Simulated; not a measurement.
Computed with an electronic-structure code on PBE0-D4/def2-TZVP structures; ΔE is electronic, products minus reactants. CCSD(T)/CBS adds triple-zeta CCSD(T) − MP2 to the extrapolated MP2 energy (def2 sets, frozen cores). DFT in def2-TZVPP. B3LYP here is the variant with VWN-RPA as its local correlation; programs differ in this. One conformer a species, not always the lowest. Close contacts that the SMILES don't draw, and that count in the energies: Cl···Al 2.53 Å in `[AlH2][SiH2][SiH2]Cl`.

Consider the formal exchange of groups at the Al–S bond: `NC[S][AlH2]` + `[SiH3][SiH2]Cl` → `[AlH2][SiH2][SiH2]Cl` + `NCS`.

Task: Is it downhill or uphill in electronic energy at CCSD(T)/CBS, and by how much? (An estimate is asked.)

Result: the program gave: Uphill: ΔE = +0.84 eV.

Task: What do these levels give: B3LYP-D4, r2SCANh-D4, CAM-B3LYP-D4, PBE, BLYP, r2SCANh, r2SCAN0, SCS-MP2/def2-TZVPP, CCSD/def2-TZVPP, HF/def2-QZVPP, MP2/def2-QZVPP, HF/CBS(def2)? (Estimate.)

Result: the program gave: B3LYP-D4 0.87, r2SCANh-D4 0.81, CAM-B3LYP-D4 0.89, PBE 0.72, BLYP 0.92, r2SCANh 0.82, r2SCAN0 0.82, SCS-MP2/def2-TZVPP 0.93, CCSD/def2-TZVPP 0.85, HF/def2-QZVPP 1.12, MP2/def2-QZVPP 0.91, HF/CBS(def2) 1.12 eV.

Largest T1 diagnostic among the species: 0.012.

At CCSD(T), def2-SVP lies −0.06 eV from the extrapolated value and def2-TZVPP −0.02 eV. Leaving LDA and LC-ωPBE aside and taking each functional with its dispersion term where it has one, the values, not all of them listed here, spread over 0.23 eV, from PBE-D4 to B2PLYP. LDA lies −0.11 eV from PBE without D4. From BLYP to BHLYP (50 % exact exchange), in def2-TZVPP and without D4, ΔE moves by +0.04 eV.

Wall-clock times of runs on species here (8 to 10 atoms): CCSD(T)/def2-SVP single point (4 runs), 1.1 to 4.2 s each; LC-wPBE/def2-TZVPP single point (3 runs), 1.6 to 4.3 s each; MP2/def2-QZVPP single point (4 runs), 11 to 37 s each; PBE0-D4/def2-TZVP vibrational analysis (4 runs), 53 s to 3.6 min each. They ran on 2 threads of Arm Neoverse V2 or Intel Xeon 6975P-C (where recorded). Some hosts were shared with other jobs. The program was a development build.
